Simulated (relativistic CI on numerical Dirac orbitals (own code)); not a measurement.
Sensitivity of the levels of Cn⁵²⁺ to α and to the nuclear radius

These numbers are calculated, not measured: Dirac-Coulomb-Breit CI, KLI orbitals optimised for each configuration, derivatives by finite differences, unscaled Slater integrals, QED left out (own radial code, finite nucleus).

Configurations in the expansion (outside the closed core [Kr]): 4d¹⁰4f¹⁴, 4d¹⁰4f¹³5s, 4d¹⁰4f¹²5s², 4d¹⁰4f¹³5p, 4d¹⁰4f¹²5s5p, 4d⁹4f¹⁴5s, 4d¹⁰4f¹³5d, 4d⁹4f¹³5s². Levels of other configurations are missing.

With x = (α/α₀)² − 1 an excitation energy changes as ω = ω₀ + qx; K = 2q/ω₀ is the relative enhancement. Terms are leading LS components, so labels can repeat. The field-shift factor is F = δν/δ⟨r²⟩ for the transition from the lowest level.

Lowest level 4d¹⁰4f¹⁴ ¹S0.

```csv
Level,ω₀ (cm⁻¹),q (cm⁻¹),F (GHz/fm²)
4d¹⁰4f¹³5s ³F°4,3243320,-5.342e+06,36400
4d¹⁰4f¹³5s ¹F°3,3254464,-5.334e+06,36300
4d¹⁰4f¹³5s ³F°2,3548247,-5.064e+06,36500
4d¹⁰4f¹³5s ³F°3,3556090,-5.059e+06,36500
4d¹⁰4f¹³5p ³D3,4177037,-5.114e+06,8590
4d¹⁰4f¹³5p ³G4,4184957,-5.11e+06,8550
4d¹⁰4f¹³5p ³G3,4482920,-4.838e+06,8680
4d¹⁰4f¹³5p ³F2,4498337,-4.823e+06,8670
4d¹⁰4f¹³5p ¹D2,6469359,-1.116e+06,957
4d¹⁰4f¹³5p ³G5,6470395,-1.093e+06,721
4d¹⁰4f¹³5p ¹F3,6486898,-1.106e+06,855
4d¹⁰4f¹³5p ³F4,6506906,-1.09e+06,723
4d¹⁰4f¹²5s² ³H6,6595455,-1.075e+07,73300
4d¹⁰4f¹²5s² ³F4,6613682,-1.075e+07,73300
4d¹⁰4f¹²5s² ¹D2,6682774,-1.075e+07,73300
4d¹⁰4f¹³5p ³D1,6754865,-822500,934
4d¹⁰4f¹³5p ³G4,6782785,-813900,836
4d¹⁰4f¹³5p ³F2,6792761,-819400,895
4d¹⁰4f¹²5s² ³P0,6796342,-1.074e+07,73300
4d¹⁰4f¹³5p ³F3,6808204,-814900,860
4d¹⁰4f¹²5s² ³H5,6891905,-1.047e+07,73400
4d¹⁰4f¹²5s² ¹G4,6915223,-1.047e+07,73400
4d¹⁰4f¹²5s² ³F3,6921454,-1.047e+07,73400
```

At this charge energies of transitions that change n are usually good to better than 1 %, and those within a shell (Δn = 0) to a few per cent.

Which transition from the lowest level has the largest |K|?

4d¹⁰4f¹³5s ³F°4 at 3243320 cm⁻¹, K = -3.29.
